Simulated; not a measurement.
Reactions of CH5GeN (`[CH3][Ge][NH2]`).

Isolated molecules relaxed with PBE0-D4/def2-TZVP; ΔE leaves out vibrations. CCSD(T)/CBS adds triple-zeta CCSD(T) − MP2 to the extrapolated MP2 energy (def2 sets, frozen cores). This one scheme is used for every species. For Br, Ge outer-core shells are correlated without core-valence functions, which leaves a few kJ/mol of doubt a bond. Scalar relativity is left out up to krypton. Each species was taken in one conformer, which may not be the lowest.

(1) Order these by ΔE at CCSD(T)/CBS, lowest first. (Estimate.)
A. `[CH3][Ge][NH2]` + CH₃OH → `C[O][Ge][NH2]` + CH₄
B. `[CH3][Ge][NH2]` + H₂O → `[CH3][Ge][OH]` + NH₃
C. `[CH3][Ge][NH2]` + HBr → `[CH3][Ge][Br]` + NH₃
D. `[CH3][Ge][NH2]` + H–F → `[CH3][Ge][F]` + NH₃
E. `[CH3][Ge][NH2]` + HBr → `[NH2][Ge][Br]` + CH₄
F. `[CH3][Ge][NH2]` + H₂ → `[CH3][GeH]` + NH₃
G. `[CH3][Ge][NH2]` + H–F → `[NH2][Ge][F]` + CH₄
H. `[CH3][Ge][NH2]` + NH₃ → `[NH2][Ge][NH2]` + CH₄

Largest T1 diagnostic: 0.014, for `[NH2][Ge][F]`.

Results:

(1) E (-1.63 eV), G (-1.38 eV), A (-1.08 eV), H (-0.75 eV), C (-0.65 eV), D (-0.35 eV), B (-0.08 eV), F (+0.70 eV).

Wall times of runs on species here (2 to 9 atoms): PBE0-D4/def2-TZVP relaxation (16 runs), 0.15 to 56 s each; PBE0-D4/def2-TZVP vibrational analysis (16 runs), 0.15 s to 2.5 min each. They ran on 2 to 4 threads of AMD EPYC 7R13 or Arm Neoverse V1 (where recorded). Some hosts were shared with other jobs. The program was a development build.
